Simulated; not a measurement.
Reactions of C2H7GaO2 (`[CH3][GaH][O]CO`).

Program: an electronic-structure code. Geometries: PBE0-D4/def2-TZVP. ΔE: electronic, gas phase. CBS: MP2 limit from def2 TZ/QZ plus the TZ coupled-cluster correction, frozen cores. This one scheme is used for every species. DFT in def2-TZVPP. For Ga, Ge, Se outer-core shells are correlated without core-valence functions, which leaves a few kJ/mol of doubt a bond. Scalar relativity is left out up to krypton. Each species was taken in one conformer, which may not be the lowest. Close contacts that the SMILES don't draw, and that count in the energies: O···Ga 2.20 Å in `[CH3][GaH][O]CO`.

```csv
reaction,PBE-D4 (eV),HF/CBS(def2) (eV),ωB97X-V (eV),r2SCAN-D4 (eV)
`[CH3][GaH][O]CO` + H–F → `[CH3][GaH][O]CF` + H₂O,-0.05,-0.17,-0.04,-0.03
`[CH3][GaH][O]CO` + `NCF` → `[CH3][GaH][NH]CF` + `OCO`,0.24,0.27,0.30,0.32
`[CH3][GaH][O]CO` + `CC` → `[CH3][GaH][CH3]` + `COCO`,1.27,1.31,1.34,1.39
`[CH3][GaH][O]CO` + `C[SeH]` → `[CH3][GaH][Se]C` + `OCO`,-0.46,-0.38,-0.32,-0.36
`[CH3][GaH][O]CO` → `CO[CH2][GaH][OH]`,0.58,0.67,0.67,0.69
`[CH3][GaH][O]CO` + `CC[SiH2]N` → `C[CH2][GaH][CH3]` + `N[SiH2]OCO`,-0.06,-0.21,-0.07,-0.04
`[CH3][GaH][O]CO` + H₂ → `C[O][GaH][CH3]` + H₂O,-0.52,-0.68,-0.48,-0.45
`[CH3][GaH][O]CO` + `[CH3][GeH2][C]#N` → `[CH3][GaH][GeH2][C]#N` + `COCO`,0.98,1.09,1.14,1.16
`[CH3][GaH][O]CO` + `OCF` → `[CH3][GaH][O]CF` + `OCO`,-0.01,-0.07,0.01,0.03
`[CH3][GaH][O]CO` + `C=C(N)CN` → `C=[C](N)[GaH][CH3]` + `NCOCO`,1.31,1.35,1.40,1.43
```

(1) Give the CCSD(T)/CBS values in the same order. (An estimate is asked.)

Largest T1 diagnostic: 0.014, for `C[O][GaH][CH3]`.

## Answers

(1) The calculation gave: 0.02, 0.24, 1.36, -0.39, 0.66, -0.12, -0.57, 1.19, 0.02, 1.40 eV.

Wall-clock times of runs on species here (2 to 13 atoms): PBE-D4/def2-TZVPP single point (24 runs), 0.1 to 7 s each on 2 to 4 threads, plus one NVIDIA H100 GPU for 2 of the runs; PBE0-D4/def2-TZVP vibrational analysis (15 runs), 0.15 s to 4.5 min each on 2 to 4 threads. They ran on various AMD EPYC and Arm Neoverse processors (where recorded). Some hosts and some GPUs were shared, and the program was a development build.
